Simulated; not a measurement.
Species: Pa22+. Configuration: [Xe] 4f14 5d1. Method: scalar-relativistic Kohn-Sham, PBE, spin-polarised, spherical densities, finite nucleus; open shells are filled with parallel spins first (spin-orbit coupling, left out, can overturn this in heavy ions); Fermi nuclear charge, rms radius 5.6995 fm; computed with a radial shooting solver on a logarithmic mesh with Libxc functionals.

Radial electron density D(r) = 4 pi r^2 rho(r):

r (bohr)   D(r) (e/bohr)   spin D(r)
0.0007179          13.32  -0.0000574
0.0008225          16.03  -0.0000688
0.0009424          19.24  -0.0000822
0.001071           22.78  -0.0000969
0.001227           27.14   -0.000115
0.001406           32.20   -0.000135
0.001598           37.65   -0.000157
0.001831           44.20   -0.000183
0.002097           51.57   -0.000211
0.002384           59.23   -0.000240
0.002731           68.07   -0.000272
0.003129           77.49   -0.000304
0.003556           86.70   -0.000335
0.004074           96.56   -0.000366
0.004668           106.1   -0.000393
0.005305           114.3   -0.000414
0.006078           121.7   -0.000430
0.006963           127.2   -0.000437
0.007914           130.3   -0.000435
0.009067           130.9   -0.000418
0.01039            129.1   -0.000379
0.01181            125.5   -0.000299
0.01353            120.9   -0.000118
0.0155             116.8    0.000278
0.01761            115.2     0.00105
0.02018            117.6     0.00269
0.02312            125.3     0.00587
0.02628            136.9      0.0113
0.0301             152.2      0.0213
0.03449            166.8      0.0377
0.0392             175.9      0.0616
0.04491            177.4      0.0979
0.05145            169.7       0.146
0.05848            157.0       0.201
0.067              144.3       0.260
0.07676            139.4       0.305
0.08724            145.2       0.318
0.09995            158.6       0.283
0.1145             169.6       0.194
0.1301             168.0      0.0866
0.1491             150.8     0.00107
0.1708             125.4      0.0144
0.1942             107.2       0.151
0.2224             103.2       0.386
0.2548             112.1       0.586
0.2896             119.7       0.605
0.3318             115.0       0.400
0.3802             95.31       0.103
0.4321             71.14     -0.0147
0.495              49.58       0.244
0.5672             36.25       0.868
0.6446             28.71        1.51
0.7385             21.70        1.86
0.8461             14.17        1.70
0.9616             7.787        1.21
1.102              3.223       0.639
1.262              1.007       0.255
1.435             0.2529      0.0806
1.644            0.04159      0.0168
1.883           0.004664     0.00236
2.14           0.0004044    0.000246

D(r) has 4 maxima, at r = 0.00878, 0.0428, 0.120, 0.299 bohr, and minima at 0.0176, 0.0761, 0.214 bohr, inside which lie 1.85, 10.85, 30.17 electrons.

The calculation behind this took 0.28 s of wall time on one thread (processor not recorded).
